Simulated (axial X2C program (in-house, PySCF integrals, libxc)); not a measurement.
CmO²⁺: the levels of the configuration f6 s0

Computed with an axial X2C code built on PySCF integrals: two-component X2C with atomic mean-field Coulomb and Gaunt terms, basis Cm dyall-v3z, O dyall-v3z (cores contracted in-house). Orbitals come from Hartree–Fock averaged over the configuration Cm f6 s0; CI then distributes these electrons over the f, s shells of Cm.

R = 1.684 Å (near the minimum of the configuration average).

Active spinors (ω > 0):

```
shell    ω  ε (eV)                    character
    f  5/2  -20.15                    100% Cm f
    f  3/2  -19.89                     98% Cm f
    f  1/2  -19.14    83% Cm f, 9% Cm d, 7% O p
    f  7/2  -18.91                    100% Cm f
    f  5/2  -18.78                    100% Cm f
    f  3/2  -18.19    89% Cm f, 6% Cm d, 4% O p
    f  1/2  -17.78   79% Cm f, 12% Cm d, 7% O p
    s  1/2  -12.04  80% Cm s, 11% Cm d, 5% Cm p
```

Lowest levels of this model:

```
Ω  energy (cm⁻¹)     g∥  configuration
0              0   0.00        100% f6
1           1186   3.86        100% f6
2           2774   7.72        100% f6
3           4430  11.55        100% f6
0           6758   0.00        100% f6
0           7835   0.00        100% f6
1           7864   3.88        100% f6
2           8836   8.03        100% f6
1           9227   3.65        100% f6
2           9726   7.37        100% f6
3           9904   9.73        100% f6
4          10324  13.51        100% f6
0          10963   0.00        100% f6
0          11098   0.00        100% f6
1          13196   0.28        100% f6
2          14885   3.38        100% f6
0          16154   0.00        100% f6
3          16198   7.29        100% f6
0          16406   0.00        100% f6
0          17035   0.00        100% f6
4          17238  11.21        100% f6
```

g∥ is the magnitude of 2⟨Lz + ge Sz⟩ for the +Ω component.

This point took 4.3 s on 1 thread of Arm Neoverse N1, with other jobs on the host.

Dynamic correlation is missing, so gaps between terms are too wide and other configurations may lie lower; the lowest level listed is that of this model, not necessarily the ground state. At most 4 roots were kept for each Ω > 0 (twice that for Ω = 0) within 2.2 eV of the lowest, so higher up levels can be missing between those listed; levels with Ω > 0 are doubly degenerate and listed once, Ω = 0 levels singly. Some active spinors are only partly of the character that their shell is named for, so the shell names and counts are nominal. States that fill the shells left empty in the average are placed too high. Along the bond the averaged SCF switches between close solutions, so this one may not be the lowest.
